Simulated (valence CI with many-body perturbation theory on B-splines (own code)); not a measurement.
## Energy levels of Ra6+

Level of theory: valence CI with perturbative core correlation (CI+MBPT): four valence electrons over a frozen Dirac-Fock core [Xe] 4f14 5d10, radial functions for each j: 11 s, 11 p, 10 d, 8 f, 5 g, 2 h, with the one-electron correlation potential Σ1 (screened to all orders), the two-electron term Σ2, the three-electron term Σ3, Breit, model QED; selected single and double excitations, second order for the rest, scaled by the run's own slope (own B-spline code, finite nucleus).

With an open or low-lying f shell, different configurations can be misplaced against each other by up to about 5,000 cm⁻¹. No measured levels were compared; by estimate levels hold to about 250 cm⁻¹ or 0.2 % of their energy and the worst to 1 %, as in measured heavy ions of charge 2 to 7; those with d or f electrons hold less well. The list stops below the first excitations out of the core.

Levels 46 to 59 of 59, with energies above the lowest level, (6s^2 6p1/2^2) J=0. "Leading %" is the weight of the configuration and term that name the level; weights of strongly mixed levels are sums over their largest components and can fall short. In the jj column 3d3/2^4 stands for four electrons in 3d with j = 3/2. Lifetimes count E1, E2, E3, M1 and M2 decay at the calculated energies, and are blank where another channel may lead or the interval is too uncertain; long ones can be off by a factor of two.

```csv
No.,Configuration,Term,J,E (cm⁻¹),Leading %,g,Lifetime,Leading jj
46,5f6s6p²,³G°,3,335250,39,0.984,701 ps,5f7/2 6s 6p1/2^2 (63 %)
47,6s6p³,¹P°,1,336400,39,1.139,26.9 ps,6s 6p3/2^3 (69 %)
48,6s²6p7s,³P°,2,341610,96,1.498,52.1 ps,6s^2 6p3/2 7s (96 %)
49,6s²6p7s,¹P°,1,346850,63,1.134,29.3 ps,6s^2 6p3/2 7s (89 %)
50,6s²6p7p,³P,1,348640,49,1.465,185 ps,6s^2 6p1/2 7p3/2 (96 %)
51,6s²6p7p,³D,2,349470,53,1.176,197 ps,6s^2 6p1/2 7p3/2 (95 %)
52,6s6p²6d,⁵F,1,352840,58,0.340,559 ps,6s 6p1/2^2 6d3/2 (86 %)
53,6s6p²6d,⁵F,2,354830,32,1.206,564 ps,6s 6p1/2^2 6d3/2 (77 %)
54,5f6s6p²,⁵G°,3,359710,44,1.085,1.89 ns,5f5/2 6s 6p1/2 6p3/2 (91 %)
55,5f6s6p²,⁵G°,4,360500,62,1.221,8.73 ns,5f5/2 6s 6p1/2 6p3/2 (54 %)
56,5f6s6p²,⁵F°,2,362010,41,0.970,2.12 ns,5f5/2 6s 6p1/2 6p3/2 (92 %)
57,5f6s6p²,⁵G°,5,363420,62,1.288,17.9 ns,5f7/2 6s 6p1/2 6p3/2 (89 %)
58,5f6s6p²,⁵F°,1,363960,77,0.213,5.52 ns,5f5/2 6s 6p1/2 6p3/2 (97 %)
59,6s6p²6d,⁵D,3,366700,29,1.388,115 ps,6s 6p1/2^2 6d5/2 (83 %)
```

The calculation behind this took 4.3 min of wall time on one thread of Intel Xeon at 2.3 GHz. The host was shared, so the time is rough.
